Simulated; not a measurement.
Reactions of `C=NBCCl`.

Gas-phase electronic energies from the program, PBE0-D4/def2-TZVP geometries. CBS: MP2 limit from def2 TZ/QZ plus the TZ coupled-cluster correction, frozen cores. This one scheme is used for every species. Functionals use def2-TZVPP. B3LYP here is the variant with VWN-RPA as its local correlation; programs differ in this. Elements past krypton have def2 core potentials. For Ge, In, Sb, Sn outer-core shells are correlated without core-valence functions, which leaves a few kJ/mol of doubt a bond. Scalar relativity is left out up to krypton. Each species was taken in one conformer, which may not be the lowest. Close contacts that the SMILES don't draw, and that count in the energies: Cl···B 2.17 Å in `C[SiH2]BCCl`; Cl···B 2.14 Å in `S[SiH2]BCCl`.

```csv
reaction,CCSD(T)/CBS(def2) (kJ/mol)
`C=NBCCl` + `[CH3][InH][CH2][SiH3]` → `C=NBC[SiH3]` + `[CH3][InH][CH2]Cl`,?
`C=NBCCl` + `[AlH3]` → `BCCl` + `C=[N][AlH2]`,?
`C=NBCCl` + `C[SiH2][SnH2][CH3]` → `C[SiH2]BCCl` + `C=[N][SnH2][CH3]`,156
`C=NBCCl` + `[ZnH2]` → `BN=C` + `Cl[CH2][ZnH]`,18
`C=NBCCl` + `[NH2][GeH3]` → `[NH2][GeH2][CH2]Cl` + `BN=C`,14
`C=NBCCl` + `[Cl][SbH2]` → `ClBCCl` + `C=[N][SbH2]`,101
`C=NBCCl` + `C=C[SiH2]S` → `S[SiH2]BCCl` + `C=CN=C`,150
`C=NBCCl` + `BO` → `OBCCl` + `BN=C`,-15
```

Task: Fill in the missing values. (An estimate is asked.)

Result: The calculation gave: `C=NBCCl` + `[CH3][InH][CH2][SiH3]` → `C=NBC[SiH3]` + `[CH3][InH][CH2]Cl`: +9.7 kJ/mol; `C=NBCCl` + `[AlH3]` → `BCCl` + `C=[N][AlH2]`: +37.4 kJ/mol.

Largest T1 diagnostic: 0.016, for `BN=C`.

Wall times of runs on species here (3 to 14 atoms): PBE0-D4/def2-TZVPP single point (23 runs), 0.35 to 4.7 s each on 2 to 4 threads, plus one NVIDIA H100 GPU for one of the runs; PBE0-D4/def2-TZVP vibrational analysis (15 runs), 6 s to 3.6 min each on 2 to 4 threads. They ran on various AMD EPYC, Arm Neoverse and Intel Xeon processors (where recorded). Some hosts and some GPUs were shared, and the program was a development build.
